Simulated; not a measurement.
C2H6OS2W (`C[O][W]([CH3])(=[S])=[S]`) at its PBE0-D4/def2-TZVP geometry, where that method's forces vanish. The species carries charge 0 and has multiplicity 1. W: def2 effective core potential.

| atom | x (Å) | y (Å) | z (Å) |
| --- | --- | --- | --- |
| C1 | -2.135 | 0.096 | -0.992 |
| O2 | -0.739 | 0.069 | -0.825 |
| W3 | 0.638 | -0.732 | 0.093 |
| C4 | 1.793 | 0.790 | 0.966 |
| S5 | 1.976 | -1.799 | -1.173 |
| S6 | -0.035 | -1.937 | 1.707 |
| H7 | -2.636 | -0.315 | -0.112 |
| H8 | -2.445 | 1.132 | -1.141 |
| H9 | -2.403 | -0.489 | -1.875 |
| H10 | 2.636 | 0.370 | 1.519 |
| H11 | 1.172 | 1.371 | 1.655 |
| H12 | 2.180 | 1.442 | 0.177 |

For each bond, give half the difference of the two atoms' forces along it (eV/Å; positive pushes the atoms apart) under PBE-D4, r2SCAN-D4, B3LYP-D4, ωB97M-V in def2-TZVPP. (Best estimate.)

The program gave:
```csv
bond,length (Å),PBE-D4,r2SCAN-D4,B3LYP-D4,ωB97M-V
C1–O2,1.406,0.08,0.21,0.19,0.42
C1–H7,1.093,0.09,-0.06,-0.08,-0.11
C1–H8,1.092,0.10,-0.05,-0.10,-0.15
C1–H9,1.092,0.09,-0.07,-0.09,-0.13
O2–W3,1.839,0.11,0.01,0.05,-0.10
W3–C4,2.101,-0.20,-0.11,0.11,0.20
W3–S5,2.129,0.40,0.24,0.24,-0.22
W3–S6,2.124,0.39,0.24,0.26,-0.21
C4–H10,1.092,0.11,-0.01,-0.09,-0.06
C4–H11,1.094,0.11,-0.02,-0.08,-0.07
C4–H12,1.094,0.11,-0.02,-0.08,-0.07
```

B3LYP here is the variant with VWN-RPA as its local correlation; programs differ in this.

Wall-clock times of runs on this molecule (12 atoms): PBE-D4/def2-TZVPP single point, 7 s; PBE0-D4/def2-TZVPP single point, 9.1 s; B3LYP-D4/def2-TZVPP single point, 13 s; B97M-V/def2-TZVPP single point, 17 s; PBE0-D4/def2-TZVP relaxation, 3.1 min; PBE0-D4/def2-TZVP vibrational analysis, 9.7 min. They ran on 8 threads of AMD EPYC. The hosts were shared with other jobs. The program was a development build.
